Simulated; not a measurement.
Reactions of `CC[Se]B(O)O`.

Gas-phase electronic energies from the program, PBE0-D4/def2-TZVP geometries. CBS: MP2 limit from def2 TZ/QZ plus the TZ coupled-cluster correction, frozen cores. This one scheme is used for every species. Functionals use def2-TZVPP. Elements past krypton have def2 core potentials. For Br, In, Se outer-core shells are correlated without core-valence functions, which leaves a few kJ/mol of doubt a bond. Scalar relativity is left out up to krypton. Each species was taken in one conformer, which may not be the lowest.

| reaction | MP2/CBS(def2) (kJ/mol) | r2SCAN-D4 (kJ/mol) | HF/CBS(def2) (kJ/mol) |
| --- | --- | --- | --- |
| `CC[Se]B(O)O` + `C[SiH3]` → `CC[Se][SiH3]` + `CB(O)O` | 1 | 2 | -6 |
| `CC[Se]B(O)O` + H₂ → `CC[SeH]` + `OBO` | 45 | 39 | 3 |
| `CC[Se]B(O)O` + H₂S → `OB(O)S` + `CC[SeH]` | 8 | 2 | -6 |
| `CC[Se]B(O)O` + `C[SiH2]O` → `C[SiH2]OB(O)O` + `CC[SeH]` | -66 | -74 | -103 |
| `CC[Se]B(O)O` + `C[SiH2]F` → `OB(O)[SiH2]F` + `CC[Se]C` | 147 | 141 | 136 |
| `CC[Se]B(O)O` + ethanol → `CC[SeH]` + `CCOB(O)O` | -63 | -70 | -97 |
| `CC[Se]B(O)O` + `[OH][InH][Br]` → `C[O][InH][Br]` + `C[Se]B(O)O` | 66 | 54 | 46 |
| `CC[Se]B(O)O` + `C=CCO` → `C=CCOB(O)O` + `CC[SeH]` | -57 | -64 | -91 |
| `CC[Se]B(O)O` + H₂ → `C[Se]B(O)O` + CH₄ | -58 | -66 | -86 |
| `CC[Se]B(O)O` + `BF` → `CC[Se]BF` + `OBO` | -25 | -32 | -23 |

Problem. Give the CCSD(T)/CBS values in the same order. (Best estimate.)

Solution. The program gave: 0, 36, 5, -73, 139, -69, 59, -64, -63, -27 kJ/mol.

Largest T1 diagnostic: 0.014, for `C[O][InH][Br]`.

Wall times of runs on species here (2 to 14 atoms): PBE0-D4/def2-TZVPP single point (24 runs), 0.05 to 6.5 s each on 2 to 4 threads, plus one NVIDIA H100 GPU for 4 of the runs; PBE0-D4/def2-TZVP vibrational analysis (17 runs), 0.15 s to 3.3 min each on 2 to 4 threads. They ran on various AMD EPYC, Arm Neoverse and Intel Xeon processors (where recorded). Some hosts and some GPUs were shared, and the program was a development build.
